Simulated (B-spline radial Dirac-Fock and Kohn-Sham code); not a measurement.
# Compton profile of Np⁵³⁺

System: neptunium as Np⁵³⁺, configuration [Kr] 4d4.

The computed values come from a radial B-spline solver: the impulse approximation on Dirac-Fock densities. pz is in atomic units of momentum; subshell profiles are per electron, for a selection of subshells; open shells are spread over both j values by their weights.

```tsv
pz	J total	J 3d5/2	J 4s1/2	J 4d3/2	J 4d5/2
0	1.503	0.0243	0.0983	0.0487	0.0497
0.5	1.500	0.0243	0.0969	0.0487	0.0497
0.6	1.498	0.0243	0.0963	0.0487	0.0497
0.8	1.494	0.0243	0.0948	0.0487	0.0497
1	1.490	0.0243	0.0929	0.0487	0.0497
1.2	1.484	0.0243	0.0907	0.0487	0.0497
1.4	1.477	0.0243	0.0881	0.0487	0.0497
1.6	1.469	0.0243	0.0852	0.0487	0.0497
1.8	1.460	0.0243	0.0820	0.0487	0.0497
2	1.450	0.0243	0.0786	0.0487	0.0497
2.5	1.420	0.0243	0.0694	0.0486	0.0496
3	1.383	0.0243	0.0597	0.0485	0.0494
4	1.292	0.0243	0.0414	0.0477	0.0485
5	1.182	0.0242	0.0272	0.0457	0.0463
7	0.9493	0.0240	0.0142	0.0369	0.0368
10	0.6786	0.0228	0.0127	0.0180	0.0172
15	0.4313	0.0176	0.00518	0.00364	0.00357
20	0.2759	0.0110	0.00155	0.00287	0.00301
30	0.1202	0.00307	0.00109	0.00144	0.00136
40	0.05992	0.000760	0.000313	0.000423	0.000365
60	0.02013	5.85e-05	4.47e-05	3.78e-05	2.80e-05
100	0.004803	1.16e-06	2.90e-05	< 1e-6	< 1e-6
```

J(0) = 1.503. The 4p3/2 subshell gives the largest part, 18 %.

Mean momentum ⟨p⟩ by subshell (a.u.): 1s1/2 114, 2s1/2 40.4, 2p1/2 52.4, 2p3/2 41.9, 3s1/2 20.3, 3p1/2 24.1, 3p3/2 21.1, 3d3/2 25.2, 3d5/2 24.3, 4s1/2 12.2, 4p1/2 13.7, 4p3/2 12.6, 4d3/2 14.3, 4d5/2 13.9.
